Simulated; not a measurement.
Reactions of `CC(C)OB(S)Cl`.

Program: an electronic-structure code. Geometries: PBE0-D4/def2-TZVP. ΔE: electronic, gas phase. CCSD(T)/CBS is the MP2 limit (def2-TZVPP, def2-QZVPP) plus CCSD(T) − MP2 in def2-TZVPP, frozen cores. This one scheme is used for every species, atoms too. DFT in def2-TZVPP. Open shells (•) are unrestricted, without spin–orbit coupling. Spin–orbit coupling would lower the free atoms: a little for B, C, Cl, O, S. Elements past krypton have def2 core potentials. Bonds to Ga, Sn are less sure, by a few kJ/mol each and by 10 to 20 or more in all where they break to atoms, as the def2 sets lack core-valence functions. Scalar relativity is left out up to krypton. One conformer a species, not always the lowest.

```
                                                        reaction  B2PLYP (eV)  ωB97M-V (eV)
                          `CC(C)OB(S)Cl` + H₂ → `CC(C)OBS` + HCl         0.58          0.65
                             `CC(C)OB(S)Cl` → `SBCl` + `CC(C)=O`         1.86          2.03
`CC(C)OB(S)Cl` + `[OH][GaH][F]` → `CC(C)[O][GaH][F]` + `OB(S)Cl`         0.02          0.00
`CC(C)OB(S)Cl` + `[OH][Sn][OH]` → `CC(C)[O][Sn][OH]` + `OB(S)Cl`         0.15          0.16
                        `CC(C)OB(S)Cl` → `S[B]Cl`• + `CC(C)[O]`•         5.81          6.02
                      `CC(C)OB(S)Cl` + H–F → `CC(C)OB(F)S` + HCl        -0.58         -0.56
               `CC(C)OB(S)Cl` → B• + 3 C• + Cl• + 8 H• + O• + S•        60.65         61.66
                             `CC(C)OB(S)Cl` → `OB(S)Cl` + `C=CC`         0.65          0.81
                     `CC(C)OB(S)Cl` + H₂O → `CC(C)OB(O)Cl` + H₂S        -0.67         -0.67
```

Give the CCSD(T)/CBS values in the same order. (An estimate is asked.)

The program gave: 0.64, 2.05, 0.03, 0.17, 6.08, -0.48, 61.26, 0.78, -0.58 eV.

Largest T1 diagnostic: 0.018, for `[OH][Sn][OH]`.

Wall times of runs on species here (2 to 15 atoms): CCSD(T)/def2-QZVPP single point (6 runs), 0.15 s to 5.5 min each on 2 threads; B97M-V/def2-TZVPP single point (13 runs), 0.15 to 19 s each on 2 to 4 threads; CCSD(T)/def2-TZVPP single point (19 runs), 0.1 s to 9.3 min each on 2 to 4 threads, plus one NVIDIA H100 GPU for 6 of the runs; PBE0-D4/def2-TZVP vibrational analysis (13 runs), 0.15 s to 2.3 min each on 2 to 4 threads. The processor was AMD EPYC 7R13 (where recorded). Some hosts and some GPUs were shared with other jobs. The program was a development build.
